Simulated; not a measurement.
Values are calculated unless marked as measured or tabulated.
Question: All-electron atom: Ra III in [Rn]. Code: a radial shooting solver on a logarithmic mesh with Libxc functionals. Model: non-relativistic Kohn-Sham, exchange-only PBE, spin-polarised, spherical densities, point nucleus; relativity is left out, which matters for an element this heavy. Some entries of the table are withheld. Estimate them.

orbital  occ.  eigenvalue (hartree)  r(max) (bohr)  <1/r> (bohr^-1)
1s          2             -3365.276        0.01141            87.44
2s          2             -577.7631        0.06183            20.69
2p          6             -558.0264        0.04788            20.73
3s          2             -143.0604            (1)            8.108
3p          6             -133.5109         0.1572            8.070
3d         10             -115.6769         0.1228            8.016
4s          2                   (2)         0.3681            3.632
4p          6             -30.60915         0.3653            3.552
4d         10             -22.57736         0.3539            3.393
4f         14             -11.53331         0.3043            3.131
5s          2              -7.51190            (3)              (4)
5p          6              -5.91643         0.8013            1.546
5d         10              -3.18552         0.8783            1.332
6s          2              -1.41418          1.706           0.6841
6p          6              -0.99706          1.892           0.5980

Answer: 
(1) 3s r(max) (bohr): 0.1676
(2) 4s eigenvalue (hartree): -34.93236
(3) 5s r(max) (bohr): 0.7725
(4) 5s <1/r> (bohr^-1): 1.640

The calculation behind this took 0.43 s of wall time on one thread (processor not recorded).
